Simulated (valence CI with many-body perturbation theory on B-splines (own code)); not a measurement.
# Level structure of Mc⁴⁴⁺

Computed by configuration interaction combined with many-body perturbation theory (CI+MBPT): three valence electrons over a frozen Dirac-Fock core [Xe] 4f14, radial functions for each j: 7 s, 7 p, 8 d, 6 f, 4 g, 1 h, with the one-electron correlation potential Σ1, the two-electron term Σ2, the three-electron term Σ3, Breit, model QED; selected CI, second order for the rest, scaled by the run's own slope (own B-spline code, finite nucleus).

The last digits are not significant, and no measured levels were compared; by estimate large intervals hold to a few tenths of a per cent, small ones and those within an open d or f shell to about a per cent. Excitations out of the core, of the other parity, are not computed and may begin above about 141 eV (a cautious bound); beyond it only levels of the ground parity were kept, without lifetimes. The start configuration was taken from a lighter ion of the sequence.

Levels 1 to 19 of 19, with energies above the lowest level, (5d3/2^3) J=3/2. "Leading %" is the weight of the configuration and term that name the level; weights of strongly mixed levels are sums over their largest components and can fall short. In the jj column 3d3/2^4 stands for four electrons in 3d with j = 3/2.

```csv
No.,Configuration,Term,J,E (eV),Leading %,g,Second component,Leading jj
1,5d3,2D,3/2,0.00,42,0.760,39 % 5d3 4F,5d3/2^3 (100 %)
2,5d3,4F,5/2,44.96,78,1.064,19 % 5d3 2D,5d3/2^2 5d5/2 (100 %)
3,5d3,4P,3/2,46.69,38,1.157,34 % 5d3 4F,5d3/2^2 5d5/2 (100 %)
4,5d3,4P,1/2,48.62,56,1.777,44 % 5d3 2P,5d3/2^2 5d5/2 (100 %)
5,5d3,2H,9/2,48.63,50,1.027,40 % 5d3 2G,5d3/2^2 5d5/2 (100 %)
6,5d3,2G,7/2,48.74,50,1.034,25 % 5d3 4F,5d3/2^2 5d5/2 (99 %)
7,5d3,2D,5/2,56.77,52,1.205,25 % 5d3 2F,5d3/2^2 5d5/2 (99 %)
8,5d3,4F,7/2,92.92,73,1.144,25 % 5d3 2G,5d3/2 5d5/2^2 (100 %)
9,5d3,4F,9/2,94.86,48,1.133,39 % 5d3 2H,5d3/2 5d5/2^2 (100 %)
10,5d3,4P,3/2,96.09,40,1.099,36 % 5d3 2D,5d3/2 5d5/2^2 (100 %)
11,5d3,2P,1/2,97.12,56,1.551,44 % 5d3 4P,5d3/2 5d5/2^2 (100 %)
12,5d3,4P,5/2,97.18,49,1.341,29 % 5d3 2D,5d3/2 5d5/2^2 (99 %)
13,5d3,2H,11/2,98.09,100,1.086,,5d3/2 5d5/2^2 (100 %)
14,5d3,2F,7/2,100.71,74,1.078,24 % 5d3 2G,5d3/2 5d5/2^2 (100 %)
15,5d3,2F,5/2,100.81,45,1.073,43 % 5d3 2D,5d3/2 5d5/2^2 (99 %)
16,5d3,2D,3/2,107.60,85,0.850,11 % 5d3 2P,5d3/2 5d5/2^2 (99 %)
17,5d3,2G,9/2,142.82,47,1.181,43 % 5d3 4F,5d5/2^3 (100 %)
18,5d3,2P,3/2,146.96,46,1.176,36 % 5d3 2D,5d5/2^3 (99 %)
19,5d3,2D,5/2,150.36,57,1.181,21 % 5d3 2F,5d5/2^3 (99 %)
```

The ionisation energy to 5d2 3F_2 of the next ion comes out as 1728.8 eV. All 19 levels together are meant to be complete up to 140.83 eV.

Time and hardware: the run behind this took 46 s of wall time on one thread of Intel Xeon at 2.3 GHz. The host was shared with other jobs.
